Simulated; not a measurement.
Cost and result up the ladder for Si₄C₅ (the lowest singlet isomer of a short search) (9 atoms). Total charge 0; singlet. Geometry: PBE0-D4/def2-SVP.

```xyz
9

Si   -0.6728   -2.4675    0.6837
Si    0.1539   -1.8503   -1.7569
Si   -0.7650   -0.4619    2.3967
Si    0.7637    2.8681   -0.7940
C    -0.1124    1.5424    0.1233
C     0.7407   -0.3978   -0.8509
C    -0.7184    0.4568    0.8352
C    -0.1894   -0.7234    0.2008
C     0.7996    1.0337   -0.8379
```

The program on 4 threads of Intel Xeon Platinum 8488C on a shared host. Times are rough, and most runs start from the orbitals of an earlier one. No level here is sound enough to serve as a yardstick. Binding counts from free atoms at the same level (Si triplet, C triplet; other spins of the atoms weren't run), without zero-point energy or a counterpoise term.

HSE06 is defined as in plane-wave codes, on full-range PBE exchange. Correlated methods freeze 25 core orbitals. The rows differ in basis, and correlated rows in double-zeta sets carry the largest basis error. The structure comes from a short search, and lower isomers may exist.

Run but left out: HF/def2-TZVP (restricted singlet, unstable towards broken spin symmetry).

Correlated methods converge slowly with the basis, most of all in double-zeta sets.

```tsv
level	functions	wall time	binding energy per atom (eV)	remarks
PBE-D4/def2-SVP	142	1.6 s	5.14	restricted SCF unstable in HF
PBE0-D4/def2-SVP	142	2.8 s	4.94	restricted SCF unstable in HF
PBE-D4/def2-TZVP	303	3.3 s	5.09	–
PBE0-D4/def2-TZVP	303	6.5 s	4.89	restricted SCF unstable in HF
PBE-D4/def2-TZVPD	357	7 s	5.09	restricted SCF unstable in HF
r2SCAN-D4/def2-TZVP (with forces)	303	8 s	4.81	restricted SCF unstable in HF
HSE06-D4/def2-TZVP	303	8.5 s	4.90	restricted SCF unstable in HF
PBE0-D4/def2-TZVPD	357	12 s	4.89	restricted SCF unstable in HF
HSE06-D4/def2-TZVPD	357	13 s	4.90	restricted SCF unstable in HF
MP2/def2-TZVP	303	13 s	4.85	restricted SCF unstable
RPA@PBE/def2-TZVP	303	13 s	4.23	–
ωB97X-V/def2-TZVP	303	19 s	4.73	restricted SCF unstable in HF
CCSD(T)/def2-SVP	142	21 s	4.43	large T1 (0.021), restricted SCF unstable
```
